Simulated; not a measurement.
Gas-phase electronic energies from the program, PBE0-D4/def2-TZVP geometries. CCSD(T)/CBS is the MP2 limit (def2-TZVPP, def2-QZVPP) plus CCSD(T) − MP2 in def2-TZVPP, frozen cores. DFT in def2-TZVPP. B3LYP here is the variant with VWN-RPA as its local correlation; programs differ in this. Elements past krypton have def2 core potentials. For Sn, Te outer-core shells are correlated without core-valence functions, which leaves a few kJ/mol of doubt a bond. Each species was taken in one conformer, which may not be the lowest.

Reaction (redistribution): `[NH2][SnH]([OH])[SiH2]F` + `ClC[TeH]` → `F[SiH2]C[TeH]` + `[NH2][SnH]([OH])[Cl]`

CCSD(T)/CBS gives -1.87 eV.

Question: Another level gave -2.00 eV. Which?
A. MP2/def2-TZVPP
B. r2SCAN-D4/def2-TZVPP
C. B3LYP/def2-TZVPP
D. HF/def2-TZVPP

Answer: D. HF/def2-TZVPP -2.00, B3LYP -1.76, r2SCAN-D4 -1.87, MP2/def2-TZVPP -1.93 eV.

Largest T1 diagnostic among the species: 0.013.

In def2-TZVPP, CCSD(T) changes the Hartree–Fock value by +0.14 eV (the triples alone add +0.01 eV) and MP2 changes it by +0.08 eV. From PBE to PBE0 (25 % exact exchange), in def2-TZVPP and without D4, ΔE moves by −0.11 eV.

CCSD(T)/CBS has its own doubt, a few kJ/mol and more with outer-core shells, so smaller differences from it don't rank the levels.

Wall times of runs on species here (6 to 11 atoms): PBE0-D4/def2-TZVPP single point (4 runs), 2.3 to 5.5 s each; PBE0-D4/def2-TZVP vibrational analysis (2 runs), 71 s to 1.9 min each. They ran on 2 to 4 threads of various AMD EPYC and Arm Neoverse processors (where recorded). Some hosts were shared, so the times are rough. The program was a development build.
